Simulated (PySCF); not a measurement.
Mean polarisability (bohr³) of eight compounds of closed-shell metals: PBE beside PBE0, computed with PySCF for isolated molecules in the bases named; differences from unrounded values. The eight are the first of their class met in an unordered collection, after screening for sound electronic states; none was chosen by its value. Each molecule has one DFT geometry for both levels.

| molecule | basis | PBE0 | PBE | difference |
|---|---|---|---|---|
| Al(Me)(SiH3)2 (CH9AlSi2), SMILES [CH3][Al]([SiH3])[SiH3] | def2-TZVP | 106.4 | 110.7 | 4.4 |
| Al(H)(OMe)(OSiH3) (CH7AlO2Si), SMILES C[O][AlH][O][SiH3] | def2-TZVP | 68.3 | 72.4 | 4.0 |
| Al(H)2(OH)(MeCN) (C2H6AlNO), SMILES CC#N.[OH][AlH2] (of its parts, which are bonded in the computed structure), neutral, multiplicity 1 | def2-TZVP | 63.2 | 67.9 | 4.6 |
| GaF2Br, SMILES [F][Ga]([F])[Br] | def2-TZVPD | 46.0 | 49.3 | 3.3 |
| Ga(NH2)3 (GaH6N3), SMILES [NH2][Ga]([NH2])[NH2] | def2-TZVP | 50.1 | 53.1 | 3.0 |
| C2H6AlFO2, SMILES C[O][Al]([F])[O]C | def2-TZVP | 52.0 | 55.6 | 3.6 |
| Al(Me)2(NH2) (C2H8AlN), SMILES [CH3][Al]([CH3])[NH2] | def2-TZVP | 58.7 | 61.5 | 2.8 |
| Ga(Cl)2(OH)(NH3) (Cl₂GaH₄NO), SMILES N.[OH][Ga]([Cl])[Cl] (of its parts, which are bonded in the computed structure), neutral, multiplicity 1 | def2-TZVP | 62.6 | 66.0 | 3.4 |

PBE lies below PBE0 in 0 and above it in 8 of the eight; the mean signed difference is 3.6 and the largest 4.6 bohr³.
